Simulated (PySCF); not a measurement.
## [Pb(CH3)3]+: from a saddle point downhill

PySCF 2.14.0, RKS PBE0, Pb def2-SVP with ECP60, C def2-SVP, H def2-SVP; non-relativistic Hamiltonian with scalar-relativistic core potentials where named; density fitting; no spin-orbit coupling. Relaxed within the symmetry of its start, the geometry (C3h) is

```xyz
13

Pb    0.0000    0.0000    0.0000
C     2.2152   -0.0138    0.0000
H     2.5486    0.5254   -0.8986
H     2.5486    0.5254    0.8986
H     2.5744   -1.0497    0.0000
C    -1.0957    1.9253    0.0000
H    -1.7293    1.9444   -0.8986
H    -1.7293    1.9444    0.8986
H    -0.3782    2.7543    0.0000
C    -1.1195   -1.9116    0.0000
H    -0.8193   -2.4699   -0.8986
H    -0.8193   -2.4699    0.8986
H    -2.1963   -1.7047    0.0000
```

and its lowest harmonic modes are -54, -54, -49, 111, 111, 119 cm⁻¹ (negative: unstable). It was moved along the lowest mode and relaxed again.

Where does it end, and how much lower?

In C1, 0.000 eV lower, after 3 steps:
```xyz
13

Pb    0.0006    0.0005    0.0003
C     2.2158   -0.0124   -0.0143
H     2.5340    0.3672   -0.9970
H     2.5643    0.6679    0.7754
H     2.5760   -1.0358    0.1459
C    -1.0965    1.9250    0.0221
H    -1.6763    1.9820   -0.9108
H    -1.7814    1.9083    0.8819
H    -0.3808    2.7526    0.0954
C    -1.1178   -1.9126   -0.0073
H    -0.6553   -2.5753   -0.7518
H    -1.0102   -2.3502    0.9969
H    -2.1724   -1.7173   -0.2367
```

How do the contacts change?


| contact | saddle (Å) | end (Å) |
| --- | --- | --- |
| Pb1–C2 (CH3) | 2.215 | 2.215 |
| Pb1–C6 (CH3) | 2.215 | 2.215 |
| Pb1–C10 (CH3) | 2.215 | 2.216 |


Is the end a minimum?

Yes, as far as the noise of the softest modes lets one tell (those above −25 cm⁻¹ count as noise); lowest modes -16, 35, 48, 112, 112, 121 cm⁻¹.

State: singlet.

Run times: 4 timed runs behind this (inputs of 13 atoms) needed 14 s to 4.5 min of wall time each, on 2 threads of Arm Neoverse V2. The hosts were shared, so the times are rough.
